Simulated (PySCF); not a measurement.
# Gas-phase XPS of Si(GeH3)Me3, computed

Si(GeH3)Me3, C3H12GeSi.
Structure used (PBE0-D3(BJ)/def2-SVP), in Å, numbered top down from 1:
```
atom  x, y, z in Å
Si1    0.0014   -0.0003   -0.1556
Ge2   -0.0083   -0.0271    2.2327
H3     0.7493    1.1834    2.8208
H4     0.6557   -1.3006    2.8009
H5    -1.4470    0.0225    2.7930
C6     1.7837    0.0192   -0.7680
H7     1.8099    0.0218   -1.8702
H8     2.3369   -0.8663   -0.4183
H9     2.3176    0.9151   -0.4148
C10   -0.8975    1.5468   -0.7502
H11   -0.9026    1.5915   -1.8516
H12   -0.4087    2.4596   -0.3757
H13   -1.9434    1.5566   -0.4058
C14   -0.8804   -1.5403   -0.7919
H15   -1.9231   -1.5755   -0.4405
H16   -0.3770   -2.4578   -0.4503
H17   -0.8951   -1.5492   -1.8942
```

Theory: delta-SCF UKS SCAN, pcX-2 on the ionised atom, pcseg-1 elsewhere, spin-free X2C in PySCF. Binding energies are ΔSCF values: E(core-ionised, relaxed orbitals) − E(ground state) at a fixed geometry, referred to the vacuum level.

**Question.** What binding energy does each computed site have?

**Answer.** 
```
   atom(s)                   environment     level  binding energy (eV)  2p1/2 (eV)  count
       Si1  silicon bonded to 3 C and Ge  Si 2p3/2               105.86      106.49      1
C6/C10/C14   carbon bonded to Si and 3 H      C 1s               289.97           –      3
       Si1  silicon bonded to 3 C and Ge     Si 1s              1845.67           –      1
```

**Question.** Which effective nuclear charge Zeff reproduces each element's mean 1s value in the hydrogen-like formula E = 13.606 eV × Zeff²?

**Answer.** C (Z = 6): mean 290.0 eV, Zeff = 4.62, Z − Zeff = 1.38; Si (Z = 14): mean 1845.7 eV, Zeff = 11.65, Z − Zeff = 2.35. Means run over the listed sites, weighted by atom count.

Atoms equivalent by their bonding share one computed value, that of the first of them. Spin–orbit coupling isn't in the SCF: each 2p doublet comes from a relaxed spin-free hole plus a matrix of the shell (mean-field spin–orbit coupling and the ground-state 2p splitting), with 2p3/2 averaged over its two sublevels. 2p1/2 minus 2p3/2 (ligand field included): Si 0.62 eV. No level of germanium is listed. Geometry: PBE0-D3(BJ)/def2-SVP; no solvent, vibrations or thermal averaging.

Time: 71 s of wall time; peak memory 0.72 GiB. Hardware: Intel Xeon at 2.50 GHz, one thread, shared host with 64 logical CPUs at a one-minute load of 63.
